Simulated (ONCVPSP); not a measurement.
## oxygen: ONCV pseudisation with PW91, scalar-relativistic reference atom.

ONCVPSP 4.0.1 input, shortened (lines: element, Z, core and valence counts, functional; n l f; lmax; l rc ep ncon nbas qcut; lloc lpopt rc5 dvloc0; l nproj debl; icmod fcfact rcfact), PW91, scalar-relativistic:

```
  O 8.00    1    2  -109134      upf
    1    0    2.00
    2    0    2.00
    2    1    3.00
    2
    0    0.75    0.00    3    5    9.40
    1    1.90    0.00    4    8    7.90
    2    1.65    0.29    4    8    5.60
    4    5    0.70    0.00
    0    2    1.00
    1    2    2.80
    2    2    3.70
    1    0.30    0.00
```

All-electron outer shells of the reference configuration (PW91, scalar-relativistic, ld1.x):

| shell | level (eV) | outermost node (bohr) | outermost maximum (bohr) |
| --- | --- | --- | --- |
| 1s | -534.00 | – | 0.13 |
| 2s | -39.73 | 0.28 | 0.86 |
| 2p | -24.55 | – | 0.79 |

Is a potential produced?

No. ONCVPSP 4.0.1 stopped with "test_data: must have ncon+3 <= nbas <= ncon+5, l= 0": the input breaks a rule of the program on the basis size: nbas must lie between ncon + 3 and ncon + 5.

Cost: the ONCVPSP run behind this lasted 0.01 s of wall time on one thread (processor not recorded).
